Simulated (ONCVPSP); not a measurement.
**Ra (Z = 88): one change to an ONCV potential, before and after**

```json
{
  "Element": "radium (Ra)",
  "Generator": "ONCVPSP 4.0.1",
  "Type": "optimised norm-conserving Vanderbilt (ONCV)",
  "Functional": "PBEsol",
  "Relativity": "non-relativistic",
  "Frozen core": "[Xe] 4f14 5d10",
  "Valence charge": "10",
  "Reference configuration": "6s2 6p6 7s2",
  "Partial waves": "6s+7s: rc 3.00 bohr, ncon 4, nbas 8, qcut 5 1/bohr, 2 projectors; 6p: rc 3.55 bohr, ncon 4, nbas 8, qcut 4.1 1/bohr, 2 projectors, debl 3.9 Ha; d scattering state at 0.21 Ha: rc 3.30 bohr, ncon 3, nbas 8, qcut 2.9 1/bohr, 2 projectors, debl 3.2 Ha",
  "Local potential": "polynomial inside 2.00 bohr (lpopt 5, dvloc0 0 Ha)",
  "Core correction": "Teter function, fcfact 5.25, rcfact 1.2"
}
```

In the d channel the program set the typed energies aside and used 0.050, 3.250 Ha.

Change: local potential polynomial inside 2.00 bohr (lpopt 5, dvloc0 -2 Ha).

Cutoffs: the cutoffs (Ha) at which the residual kinetic energy of the hardest occupied pseudo-wave falls to 1 and 0.1 mHa per electron; they do not see the model core or the augmentation charge, which bear on the density cutoff. Errors are all-electron minus pseudo energies relative to the spin-unpolarised reference configuration.

Q: What does the change do?

A: The potential gets neither clearly harder nor softer (7.0 Ha and 8.5 Ha → 7.0 Ha and 8.5 Ha); a bound ghost appears in s, which as a rule spoils a file; the lowest positive-energy flag moves from s at 19.0 eV to p at 96.7 eV; the errors of the 4 common tests hardly move; the range in which the s phases agree widens (upper end 0.7 → 3.2); the range in which the d phases agree widens (upper end 1.2 → 4.2). In the separable form a ghost depends on how the local part lies against the semilocal potential of the channel, so the choice of the local part can create or remove one.

```csv
quantity,base,changed
"cutoff, loose",7.0 Ha,7.0 Ha
"cutoff, tight",8.5 Ha,8.5 Ha
bound ghosts,none,s
GHOST(+) flags under 300 eV,"s at 19.0 eV, p at 115.1 eV","p at 96.7 eV, d at 146.5 eV"
"error for 6s2 6p6 7s1, meV [ΔE 4.96 eV]",+0.1,+0.1
"error for 6s2 6p6 7s0, meV [ΔE 14.03 eV]",+1.4,+1.4
"error for 6s2 6p6 7s1.5, meV [ΔE 1.98 eV]",0.0,0.0
"error for 6s2 6p6 7s1 7p1, meV [ΔE 1.70 eV]",+42,+42
s: phases at 3.04 bohr within 0.05 rad from the reference energy up to (Ha; the scan ends near 5),0.7,3.2
p: phases at 3.60 bohr within 0.05 rad from the reference energy up to (Ha; the scan ends near 5),-0.0,-0.0
d: phases at 3.35 bohr within 0.05 rad from the reference energy up to (Ha; the scan ends near 5),1.2,4.2
"rms error of d²Exc/dni dnj with the model core, mHa",0.35,0.35
```

 A true bound ghost makes a file unfit for plane-wave use even where its test errors are small: the radial tests pick states by their node count and pass the ghost by.

Time and hardware: two timed runs behind this needed 5 s of wall time each, on one thread (processor not recorded).
